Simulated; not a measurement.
Results of a calculation; reference values are marked as such.
Exchange energies: the exact (Fock) value of the Kohn-Sham orbitals and density-functional approximations, as 100 (|E| - |E exact|)/|E exact|, negative where the magnitude is too small. Species: Xe [Xe]; Eu2+ [Xe] 4f7; Bh [Rn] 5f14 6d5 7s2; Lr+ [Rn] 5f14 7s2; As [Ar] 3d10 4s2 4p3. Code: a radial shooting solver on a logarithmic mesh with Libxc functionals. Model: non-relativistic Kohn-Sham, LDA (Slater exchange, Perdew-Wang correlation), spin-polarised, spherical densities, point nucleus. Every spin shell is full or empty, so the densities are truly spherical. Functionals are evaluated on that one density, not self-consistently.

functional             Xe      Eu2+        Bh       Lr+        As
exact (hartree)  -178.945  -230.009  -552.957  -519.504  -81.3170
LDA                 -4.71     -4.20     -3.32     -3.35     -5.59
B88                 +0.01     +0.19     +0.05     +0.09     +0.21
PBE                 -0.43     -0.25     -0.33     -0.29     -0.28
revPBE              -0.31     -0.14     -0.26     -0.22     -0.08
RPBE                -0.26     -0.09     -0.24     -0.20     0.00
PW91                -0.02     +0.16     +0.03     +0.07     +0.16
PW86                -0.24     -0.15     -0.48     -0.43     +0.23
B86b                -0.02     +0.14     -0.02     +0.02     +0.22
APBE                +0.28     +0.42     +0.19     +0.23     +0.59
TPSS                -0.33     -0.23     -0.49     -0.45     +0.06
revTPSS             -0.94     -0.79     -0.88     -0.85     -0.66
r2SCAN              -0.13     -0.04     -0.25     -0.22     +0.08
Tao-Mo              -0.83     -0.70     -0.82     -0.79     -0.51
TASK                -2.20     -1.96     -1.62     -1.63     -2.43

Time and hardware: 5 timed runs behind this needed 0.28 to 0.52 s of wall time each (median 0.38 s), on one thread (processor not recorded).
